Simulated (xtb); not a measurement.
xtb input (GFN1-xTB):

```bash
xtb mol.xyz --gfn 1 --sp --chrg -1 --uhf 0
```
mol.xyz:
```
14

C     -1.59398935    -0.83370354    -0.37739831
C     -0.49357677     0.03545247     0.22280101
C     -0.43300848     1.41495467    -0.41984486
C      0.92145471    -0.64229115     0.12666913
O      1.91351845     0.05959811     0.64735560
H     -2.59056419    -0.38824469    -0.27109940
H     -1.61277672    -1.81976512     0.09913087
H     -1.41502128    -0.99000838    -1.44735582
H     -0.68524904     0.16559733     1.29663985
H     -0.31333031     1.32081206    -1.50685646
H      0.45001133     1.92484359    -0.02852270
H     -1.33069180     2.01690359    -0.23010263
H      0.75946903    -1.67348806     0.58478160
H      1.02472484    -0.87990980    -0.98882185
```

End of the output:

```
    13H    -0.09601 -0.03886   1.096  0.000  0.000
    14H    -0.09721 -0.04008   1.097  0.000  0.000

Wiberg/Mayer (AO) data.
largest (>0.10) Wiberg bond orders for each atom

 ---------------------------------------------------------------------------
     #   Z sym  total        # sym  WBO       # sym  WBO       # sym  WBO
 ---------------------------------------------------------------------------
     1   6 C    3.990 --     2 C    1.004     6 H    0.987     7 H    0.987
                             8 H    0.987
     2   6 C    3.958 --     3 C    1.009     1 C    1.004     9 H    0.973
                             4 C    0.906
     3   6 C    3.993 --     2 C    1.009    12 H    0.989    10 H    0.987
                            11 H    0.977
     4   6 C    3.977 --     5 O    1.166    13 H    0.935    14 H    0.934
                             2 C    0.906
     5   8 O    1.434 --     4 C    1.166
     6   1 H    1.011 --     1 C    0.987
     7   1 H    1.016 --     1 C    0.987
     8   1 H    1.014 --     1 C    0.987
     9   1 H    1.024 --     2 C    0.973
    10   1 H    1.010 --     3 C    0.987
    11   1 H    1.040 --     3 C    0.977
    12   1 H    1.011 --     3 C    0.989
    13   1 H    1.025 --     4 C    0.935
    14   1 H    1.020 --     4 C    0.934
 ---------------------------------------------------------------------------

Topologies differ in total number of bonds
Writing topology from bond orders to xtbtopo.mol

 dipole moment from electron density (au)
     X       Y       Z
  -3.0185  -0.1903  -1.0234  total (Debye):    8.116

           -------------------------------------------------
          | TOTAL ENERGY              -18.205375867306 Eh   |
          | GRADIENT NORM               0.024417804877 Eh/α |
          | HOMO-LUMO GAP               4.168303370273 eV   |
           -------------------------------------------------

------------------------------------------------------------------------
------------------------------------------------------------------------
 total:
 SCF:
```
